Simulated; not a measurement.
All-electron atom: F V in [He] 2s2 3p1 (not the ground configuration). All-electron calculation, scalar-relativistic Kohn-Sham, BLYP, spin-polarised, spherical densities, point nucleus; open shells are filled with parallel spins first. Program: a radial shooting solver on a logarithmic mesh with Libxc functionals.

Radial electron density D(r) = 4 pi r^2 rho(r):

r (bohr)  D(r) (e/bohr)   spin D(r)
0.009822         0.4784  -0.0000414
0.01099          0.5858  -0.0000500
0.01229          0.7154  -0.0000600
0.01374          0.8714  -0.0000715
0.01537           1.058  -0.0000842
0.0172            1.280  -0.0000979
0.01923           1.543   -0.000112
0.02151           1.852   -0.000125
0.02406           2.211   -0.000134
0.02713           2.659   -0.000137
0.03035           3.137   -0.000126
0.03394           3.677  -0.0000933
0.03796           4.276  -0.0000252
0.04246           4.931   0.0000980
0.0475            5.632    0.000305
0.05312           6.365    0.000637
0.05942           7.108     0.00115
0.06646           7.833     0.00193
0.07494           8.549     0.00318
0.08382           9.117     0.00490
0.09375           9.543     0.00735
0.1049            9.782      0.0108
0.1173            9.795      0.0155
0.1312            9.557      0.0219
0.1467            9.058      0.0304
0.1641            8.315      0.0413
0.1836            7.371      0.0551
0.207             6.218      0.0734
0.2315            5.107      0.0935
0.259             4.070       0.116
0.2896            3.202       0.140
0.324             2.577       0.164
0.3624            2.230       0.184
0.4053            2.149       0.197
0.4533            2.274       0.200
0.5071            2.511       0.188
0.5717            2.758       0.156
0.6395            2.873       0.112
0.7153            2.810      0.0620
0.8               2.559      0.0182
0.8948            2.164    -0.00325
1.001             1.709      0.0130
1.119             1.287      0.0758
1.252            0.9660       0.183
1.401            0.7748       0.320
1.579            0.6910       0.468
1.766            0.6687       0.569
1.976            0.6396       0.601
2.21             0.5679       0.555
2.472            0.4524       0.449
2.765            0.3172       0.316
3.092            0.1932       0.193
3.459            0.1010       0.101
3.869           0.04471      0.0447
4.362           0.01527      0.0153
4.879          0.004555     0.00456
5.457          0.001089     0.00109
6.104         0.0002038    0.000204

D(r) has 2 maxima, at r = 0.112, 0.650 bohr, and minima at 0.399 bohr, inside which lie 2.10 electrons.

The calculation behind this needed 0.08 s on one thread (processor not recorded).
